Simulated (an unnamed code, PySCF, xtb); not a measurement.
Energy difference 2 R1 → P1, each structure at its B3LYP-D3(BJ)/def2-SVP stationary point, reached from a drawn start (curvature not checked).
R1: Br3Ga (SMILES [Br][Ga]([Br])[Br]), charge 0, multiplicity 1.
P1, Br6Ga2 (SMILES [Br][Ga-]1([Br])[Br+][Ga-]([Br])([Br])[Br+]1) (charge 0, multiplicity 1):
```xyz
8

Ga     1.730    -0.002     0.001
Ga    -1.730     0.002    -0.001
Br     0.002     1.812     0.006
Br    -0.002    -1.812    -0.001
Br     2.815    -0.007     2.016
Br     2.813     0.002    -2.015
Br    -2.818    -0.001     2.013
Br    -2.810     0.006    -2.019
```

```
level                                         reaction energy (kJ/mol)  minus MP2/CBS(cc-pVTZ, cc-pVQZ) + ΔCCSD(T)/cc-pVTZ
--------------------------------------------  ------------------------  --------------------------------------------------
GFN1-xTB                                                         -94.7                                                -0.2
GFN2-xTB                                                         -69.0                                                25.5
HF/cc-pVDZ                                                       -31.7                                                62.8
HF/cc-pVQZ                                                       -34.6                                                59.9
SVWN5/def2-TZVPP                                                -115.9                                               -21.5
PBE-D3(BJ)/def2-TZVPP                                            -92.7                                                 1.8
BLYP-D3(BJ)/def2-TZVPP                                           -88.3                                                 6.2
B3LYP/def2-TZVPP                                                 -49.3                                                45.2
B3LYP-D3(BJ)/def2-TZVPP                                          -92.7                                                 1.8
B3LYP-D4/def2-TZVPP                                              -94.2                                                 0.2
PBE0/def2-TZVPP                                                  -76.9                                                17.5
M06-2X/def2-TZVPP                                                -96.1                                                -1.7
wB97M-V/def2-TZVPP                                               -94.5                                                 0.0
MP2/cc-pVDZ                                                      -84.2                                                10.3
MP2/cc-pVTZ                                                      -97.6                                                -3.1
MP2/cc-pVQZ                                                     -101.5                                                -7.0
SCS-MP2/cc-pVTZ                                                  -84.4                                                10.1
CCSD/cc-pVDZ                                                     -70.2                                                24.3
CCSD(T)/cc-pVDZ                                                  -75.8                                                18.6
MP2/CBS(cc-pVTZ, cc-pVQZ) + ΔCCSD(T)/cc-pVTZ                     -94.5                                                 0.0
```

 The comparison column counts from a level with limits of its own.

P less R. No zero-point or thermal terms; no spin–orbit coupling.

Frozen-core correlation throughout. In cc and def2 sets filled d and f shells under p-block atoms count as core. CBS(a, b) extrapolates the correlation energy as X⁻³ and adds the Hartree–Fock energy of set b.

Run with the unnamed code with Gaussian orbitals; PySCF for M06-2X and the D3/D4 terms; xtb for the GFN methods. All values are computed, each at the level named.
